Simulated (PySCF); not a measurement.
Species: C2H8ClGaO.
Structure used (PBE0-D3(BJ)/def2-SVP), in Å, numbered top down from 1:
```xyz
13
C2H8ClGaO angstrom
C     -0.7973   -0.8912   -0.8578
O     -0.4315   -0.1118    0.2729
C     -0.7126    1.2726    0.1182
Ga     1.4910   -0.5309    1.0271
Cl     2.5137    0.3723   -0.7087
H     -1.8692   -0.7526   -1.0675
H     -0.1943   -0.6025   -1.7338
H     -0.6018   -1.9407   -0.6065
H     -1.7851    1.4081   -0.0896
H     -0.4534    1.7637    1.0640
H     -0.1035    1.6986   -0.6951
H      1.4460   -2.0949    0.9745
H      1.4925    0.4015    2.2844
```

Level of theory: PBE0-D3(BJ)/def2-SVP geometry optimisation, gas phase in PySCF.

Problem. Which atoms are bound to Ga4, and at what distances?

Solution. 4 atoms: H13 1.565 Å, H12 1.566 Å, O2 2.107 Å, Cl5 2.208 Å. The nearest atom not counted as bound is C1, at 2.99 Å (others tie with it).

Problem. List the angles at Ga4.

Solution. 
```json
{"angle": "H12–Ga4–H13", "degrees": "128.5", "distance of the outer atoms (Å)": "2.82"}
{"angle": "Cl5–Ga4–H12", "degrees": "113.3", "distance of the outer atoms (Å)": "3.17"}
{"angle": "Cl5–Ga4–H13", "degrees": "112.8", "distance of the outer atoms (Å)": "3.16"}
{"angle": "O2–Ga4–H13", "degrees": "99.8", "distance of the outer atoms (Å)": "2.83"}
{"angle": "O2–Ga4–H12", "degrees": "99.2", "distance of the outer atoms (Å)": "2.82"}
{"angle": "O2–Ga4–Cl5", "degrees": "93.4", "distance of the outer atoms (Å)": "3.14"}
```

Problem. Describe the arrangement about Ga4 in numbers.

Solution. Angles from 93.4° to 128.5°; τ4 = (360° − α − β)/141° = 0.84 with α and β the two widest (0 for a square, 1 for a tetrahedron).

Problem. What are the other bond lengths?

Solution. C1–O2, O2–C3 1.421 Å; C1–H6 and 5 like bonds 1.100 Å.

Problem. Give some angles away from the centre.

Solution. C1–O2–C3 113.4°, C1–O2–Ga4 114.2°.

Problem. What are the rotational constants (commonest isotopes, rigid rotor)?

Solution. A = 3006, B = 1807, C = 1469 MHz: an asymmetric top.

Point group: near Cs, missed by 0.16 Å at most; the miss may be what the optimiser left on a soft mode. Charge 0, singlet. Stationary, but not proved a minimum.

One conformer stands for the species.

Timing: the PBE0-D3(BJ)/def2-SVP geometry optimisation behind this (13 atoms in its input) took 2.9 min (wall time) on one thread of Intel Xeon Platinum 8259CL, with a peak memory of 0.58 GiB. The host was shared with other jobs, which can slow a run.
